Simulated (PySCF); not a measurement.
Labels have come off several samples. The candidates:

A. `p1c(C#C)cnc(C2CC2)c1`
B. SMILES CCOC(=O)c1cccc(F)c1
C. `C(#C)c1pcc(C#N)c(C)p1`
D. SMILES CC#CC(=O)C(=O)[SiH2][SiH2]P

Spectrum 1. 1H NMR (500 MHz, computed): δ 9.75 (m, 1H), 5.09 (s, 1H), 3.21 (m, 3H). 13C{1H} NMR (computed): δ 198.7 (C), 183.8 (C), 170.4 (CH), 123.6 (C), 120.7 (C), 117.5 (CH), 90.5 (C), 29.3 (CH3).

Spectrum 2. 1H NMR (500 MHz, computed): δ 9.30 (m, 1H), 8.87 (m, 1H), 3.64 (s, 1H), 1.90 (m, 1H), 1.34 (m, 2H), 1.09 (m, 2H). 13C{1H} NMR (computed): δ 169.3 (C), 163.5 (CH), 153.8 (CH), 147.2 (C), 98.3 (CH), 88.6 (C), 24.4 (CH), 16.4 (CH2).

Spectrum 3. 1H NMR (500 MHz, computed): δ 8.39 (d, 1H), 8.12 (m, 1H), 7.77 (m, 1H), 7.53 (m, 1H), 4.46 (q, 2H), 1.55 (t, 3H). 13C{1H} NMR (computed): δ 172.6 (C), 171.3 (C), 137.5 (C), 135.3 (CH), 132.4 (CH), 126.2 (CH), 122.9 (CH), 64.6 (CH2), 16.0 (CH3).

Spectrum 4. 1H NMR (500 MHz, computed): δ 4.28 (m, 2H), 4.08 (m, 2H), 2.42 (s, 3H), 1.64 (m, 2H). 13C{1H} NMR (computed): δ 243.9 (C), 191.9 (C), 124.0 (C), 82.6 (C), 6.6 (CH3).

- geometry from GFN2-xTB
- shieldings: GIAO PBE0/pcSseg-1
- run in PySCF 2.14.0 with density-fitted response routines
- a single conformation, gas phase, fast rotation and ring inversion assumed for equivalent nuclei, non-relativistic Hamiltonian

Shifts are taken against calculated references (same method and geometry level): 1H, 13C against TMS. Splittings of carbon signals by F and P are missing where no couplings were computed. Where no couplings were computed, multiplicities follow the n + 1 count of equivalent neighbours, and m marks all less simple cases (inequivalent or close neighbours, rings, F or P nearby). Shifts are as computed. Against solution values, carbons near 30 ppm lie about +3 ppm off and those near 130 ppm about +5 ppm. Of 1211 compounds with measured shifts, 218 miss one by over three times the rms of a fit or turn the order of signals round; such compounds aren't used in these exercises.

Question: Match each spectrum to its structure.

Answer: 1–C, 2–A, 3–B, 4–D.

- Spectrum 1 (C): 8 13C signals; δC 123.6 is a nitrile carbon; δC 90.5 is an alkyne carbon.
- Spectrum 2 (A): 8 13C signals; δC 163.5 is an aromatic CH next to a ring nitrogen; δC 98.3 is a terminal alkyne carbon.
- Spectrum 3 (B): 9 13C signals; δC 172.6 is an aromatic carbon bearing fluorine; δC 171.3 is an ester carbonyl carbon.
- Spectrum 4 (D): 5 13C signals; δC 82.6 is an alkyne carbon; δC 6.6 is a propargylic methyl carbon.

Time and hardware: 4 timed runs behind this (PBE0/pcSseg-1 NMR shielding; inputs of 16 to 21 atoms) took 44 s to 2.1 min of wall time each, on one thread of Arm Neoverse V1 (where recorded). Some hosts were shared with other jobs.
